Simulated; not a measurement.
The gradient vanishes at this geometry of SbH3.

```xyz
4

Sb     0.0000     0.0000     0.0000
H     -0.8139     0.0000     1.4098
H     -0.8139     0.0000    -1.4098
H      1.6278     0.0000     0.0000
```
Charge 0, spin multiplicity 1.

Problem. A frequency calculation with frozen-core MP2/def2-TZVP with def2 ECPs, restricted follows. What does it show?

Solution. First-order saddle, 1067i cm⁻¹. Harmonic wavenumbers (cm⁻¹): 1067i, 735, 735, 2266, 2314, 2314. The lowest imaginary mode moves mainly H2, H3, H4. Stepping along it and relaxing lowers the energy by 43.6 kcal/mol: the bonds are kept, in a shape that is pyramidal, angles summing to 275° (that point against this one: H–Sb 1.69 against 1.63 Å; sorted bond angles differing by up to 28°), and the point group is then C3v (minimum).
